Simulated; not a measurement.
One group Y is varied and pulled off as a radical: drum (HSn)5(YSn)O6(HCO2)6. Gas-phase values, no solvent. Each species was relaxed from one start; no search for lower structures was made at this level. In the def2 sets, heavy atoms carry core potentials. Strings in code marks are SMILES.

These are CAM-B3LYP-D3(BJ)/def2-SVP // PBE-D3(BJ)/def2-SVP in values and carry that method's errors.

```csv
species,HOMO (eV),LUMO (eV),vertical electron affinity (Delta-SCF) (eV)
Y = methyl (drum (HSn)5(methylSn)O6(HCO2)6),___,-0.69,–
Y = isopropyl,-8.82,-0.70,0.35
Y = n-butyl,-9.05,-0.70,0.35
Y = tert-butyl (drum (HSn)5(tert-butylSn)O6(HCO2)6),___,-0.73,0.39
Y = allyl (drum (HSn)5(allylSn)O6(HCO2)6),-8.28,___,___
Y = benzyl (drum (HSn)5(benzylSn)O6(HCO2)6),-7.74,-0.78,0.45
```

Problem. Complete the blanks.

Solution. 
- Y = methyl (drum (HSn)5(methylSn)O6(HCO2)6), HOMO (eV): -9.35
- Y = tert-butyl (drum (HSn)5(tert-butylSn)O6(HCO2)6), HOMO (eV): -8.65
- Y = allyl (drum (HSn)5(allylSn)O6(HCO2)6), LUMO (eV): -0.74
- Y = allyl (drum (HSn)5(allylSn)O6(HCO2)6), vertical electron affinity (Delta-SCF) (eV): 0.38
